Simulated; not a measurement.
The numbers below are computed, except where a source is named.
Fm4+, 96 electrons, occupied as [Rn] 5f10 (the NIST ground configuration).

Code: a radial shooting solver on a logarithmic mesh with Libxc functionals. Model: Dirac Kohn-Sham, PBE, spin-unpolarised, spherical densities, finite nucleus; open shells are shared between the two j in proportion to 2j + 1; Fermi nuclear charge, rms radius 5.89 fm (estimated from 0.836 A^(1/3) + 0.57 fm).

Energy parts (eV):
part                       energy
total                  -949075.71
kinetic                1221482.28
electron-nucleus      -2500568.28
Hartree                 345226.30
exchange-correlation    -15216.02

Orbitals (lengths in bohr, moments of r in powers of bohr; r(90%) holds 90 % of the orbital's charge):
| orbital | occ. | eigenvalue (eV) | r(90%) | small-component weight |
|---|---|---|---|---|
| 1s1/2 | 2 | -142185.3 | 0.0225 | 1.55e-01 |
| 2s1/2 | 2 | -27474.52 | 0.0789 | 3.72e-02 |
| 2p1/2 | 2 | -26614.47 | 0.0677 | 3.75e-02 |
| 2p3/2 | 4 | -20768.44 | 0.0828 | 3.05e-02 |
| 3s1/2 | 2 | -7150.181 | 0.192 | 1.29e-02 |
| 3p1/2 | 2 | -6747.135 | 0.184 | 1.29e-02 |
| 3p3/2 | 4 | -5371.006 | 0.212 | 1.08e-02 |
| 3d3/2 | 4 | -4735.500 | 0.188 | 1.07e-02 |
| 3d5/2 | 6 | -4471.074 | 0.196 | 1.03e-02 |
| 4s1/2 | 2 | -1941.320 | 0.400 | 4.85e-03 |
| 4p1/2 | 2 | -1752.970 | 0.400 | 4.75e-03 |
| 4p3/2 | 4 | -1379.378 | 0.454 | 3.96e-03 |
| 4d3/2 | 4 | -1081.666 | 0.456 | 3.74e-03 |
| 4d5/2 | 6 | -1015.329 | 0.471 | 3.55e-03 |
| 4f5/2 | 6 | -623.0782 | 0.464 | 3.21e-03 |
| 4f7/2 | 8 | -604.6505 | 0.471 | 3.14e-03 |
| 5s1/2 | 2 | -482.4859 | 0.799 | 1.69e-03 |
| 5p1/2 | 2 | -404.4497 | 0.829 | 1.58e-03 |
| 5p3/2 | 4 | -307.5125 | 0.944 | 1.28e-03 |
| 5d3/2 | 4 | -192.9610 | 1.05 | 1.07e-03 |
| 5d5/2 | 6 | -178.5329 | 1.09 | 1.00e-03 |
| 5f5/2 | 4.28571 | -52.3749 | 1.58 | 5.74e-04 |
| 5f7/2 | 5.71429 | -50.1705 | 1.63 | 5.49e-04 |
| 6s1/2 | 2 | -104.5382 | 1.74 | 4.28e-04 |
| 6p1/2 | 2 | -80.3403 | 1.92 | 3.54e-04 |
| 6p3/2 | 4 | -63.5762 | 2.24 | 2.60e-04 |

The highest occupied level is 5f7/2 at -50.170 eV. Summed over all electrons, <r^2> = 44.53 bohr^2, which gives a Langevin (diamagnetic) susceptibility term of -35.3 x 10^-6 cm^3/mol.

Time and hardware: the calculation behind this took 0.24 s on one thread (processor not recorded).
